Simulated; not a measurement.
Ionisation of neutral americium, [Rn] 5f7 7s2, to [Rn] 5f7 7s1 as the strength of local exchange is varied. Calculated with a radial shooting solver on a logarithmic mesh with Libxc functionals: Dirac Kohn-Sham, Slater X-alpha exchange (alpha = 2/3 is LDA exchange), no correlation, spin-unpolarised, spherical densities, finite nucleus; open shells are shared between the two j in proportion to 2j + 1; Fermi nuclear charge, rms radius 5.9048 fm.

| alpha | E(Am) (hartree) | exchange (hartree) | IE (eV) | -e of the level emptied (eV) | <r> of it (bohr) |
|---|---|---|---|---|---|
| 0.667 | -30471.1134 | -482.9942 | 5.771 | 3.246 (7s1/2) | 4.140 |
| 0.758 | -30537.0844 | -550.1423 | 6.207 | 3.636 (7s1/2) | 4.046 |
| 0.86 | -30611.2082 | -625.7580 | 6.725 | 4.112 (7s1/2) | 3.942 |
| 1.03 | -30735.1649 | -752.6070 | 7.649 | 4.974 (7s1/2) | 3.777 |

NIST Atomic Spectra Database: 5.974 eV (measured). The Delta-SCF value meets it near alpha = 0.71. Spin polarisation and multiplet splitting are left out, so open shells lie too high by an amount that depends on their filling. Sharing an open shell by 2j + 1 raises it above the true ground level by a part of the spin-orbit splitting, which enters the differences from NIST.

Beside tabulated values, note that spin-unpolarised runs miss the spin-polarisation part of the exchange energy of open shells.

Time and hardware: 8 timed runs behind this took 0.15 to 0.22 s of wall time each (median 0.16 s), on one thread (processor not recorded).
